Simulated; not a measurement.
Program: an electronic-structure code. Geometries: PBE0-D4/def2-TZVP. ΔE: electronic, gas phase. CCSD(T)/CBS adds triple-zeta CCSD(T) − MP2 to the extrapolated MP2 energy (def2 sets, frozen cores). Functionals use def2-TZVPP. Each species was taken in one conformer, which may not be the lowest.

`C[C@H]1[AlH][Si@@H]1C` + `C[SiH2][SiH2]F` → `C[SiH](C)[SiH2]F` + `C[SiH]1[CH2][AlH]1`  (formal exchange of groups at a C–C bond)

(1) Is it downhill or uphill in electronic energy at CCSD(T)/CBS, and by how much? (Estimate.)

(2) What do these levels give: PBE-D4, r2SCAN-D4, PBE0-D4, ωB97M-V, HF/def2-TZVPP, SCS-MP2/def2-QZVPP? (An estimate is asked.)

Largest T1 diagnostic among the species: 0.012.

Answers

(1) The program gave: Downhill: ΔE = -12.7 kcal/mol.

(2) The calculation gave: PBE-D4 -12.1, r2SCAN-D4 -13.3, PBE0-D4 -12.5, ωB97M-V -13.3, HF/def2-TZVPP -12.4, SCS-MP2/def2-QZVPP -12.3 kcal/mol.

Wall times of runs on species here: CCSD(T)/def2-TZVPP single point (4 runs), 68 s to 24 min each. They ran on 2 to 4 threads of various AMD EPYC and Arm Neoverse processors. Shared hosts; development build.
